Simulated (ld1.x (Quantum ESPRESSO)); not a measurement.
**Cutoff test, curium, TM semilocal**

curium (Cm), norm-conserving Troullier–Martins (semilocal form), made with ld1.x (Quantum ESPRESSO) 7.5 (PBE, scalar-relativistic). Core [Xe] 4f14 5d10, reference 5f7 6s2 6p6 6d1 7s1 7p0 (charge +1). Waves: 6p (bound): rc 1.60 bohr; 6d (bound): rc 3.05 bohr; 5f (bound): rc 1.35 bohr; 6s (bound): rc 1.65 bohr. Local part: the s channel. Core correction: none.

Occupied shells without a wave of their own: 7s. They enter only through the test configuration that unscreens the potential.

The pseudo-atom Hamiltonian at the reference potential is diagonalised in spherical Bessel functions j_l(qr) that vanish at 20 bohr, with q² up to the cutoff. All-electron valence levels (Ry): 6p -2.3797, 7p -0.4027, 6d -0.5755, 5f -0.9712, 6s -4.5927, 7s -0.7267.

Task: How do the lowest levels (Ry) of each channel move with the cutoff, and are there ghosts?

Result:

| cutoff (Ry) | p #1 | p #2 | p #3 | d #1 | d #2 | f #1 | f #2 | s #1 | s #2 | s #3 | Σ f·Δε (mRy) |
| --- | --- | --- | --- | --- | --- | --- | --- | --- | --- | --- | --- |
| 8 | -2.2414 | -0.3887 | -0.1262 | -0.5599 | -0.1463 | -0.0812 | 0.0092 | -4.0418 | -0.6691 | -0.2059 | 8253.5 |
| 21 | -2.3400 | -0.3989 | -0.1291 | -0.5755 | -0.1490 | -0.0848 | 0.0014 | -4.5471 | -0.7372 | -0.2218 | 6543.1 |
| 40 | -2.3751 | -0.4036 | -0.1305 | -0.5755 | -0.1490 | -0.1435 | -0.0553 | -4.5738 | -0.7431 | -0.2234 | 5862.5 |
| 70 | -2.3795 | -0.4040 | -0.1306 | -0.5755 | -0.1490 | -0.7260 | -0.0762 | -4.5911 | -0.7459 | -0.2240 | 1721.0 |
| 110 | -2.3797 | -0.4040 | -0.1306 | -0.5755 | -0.1490 | -0.9604 | -0.0772 | -4.5926 | -0.7460 | -0.2240 | 75.6 |
| 200 | -2.3797 | -0.4040 | -0.1306 | -0.5755 | -0.1490 | -0.9711 | -0.0773 | -4.5927 | -0.7460 | -0.2240 | 0.4 |
| 400 | -2.3797 | -0.4040 | -0.1306 | -0.5755 | -0.1490 | -0.9712 | -0.0773 | -4.5927 | -0.7460 | -0.2240 | 0.0 |

Result: no extra level below or beside the all-electron valence levels (p, d, f, s tested); the semilocal form is local in each channel, so this says nothing of the separable form that plane-wave codes build from it; 10 mRy is reached at 140 Ry and 1 mRy at 160 Ry.

1 of 7 tests not solved or not reliable.

Time and hardware: the calculation behind this took 2.7 s on one thread (processor not recorded).
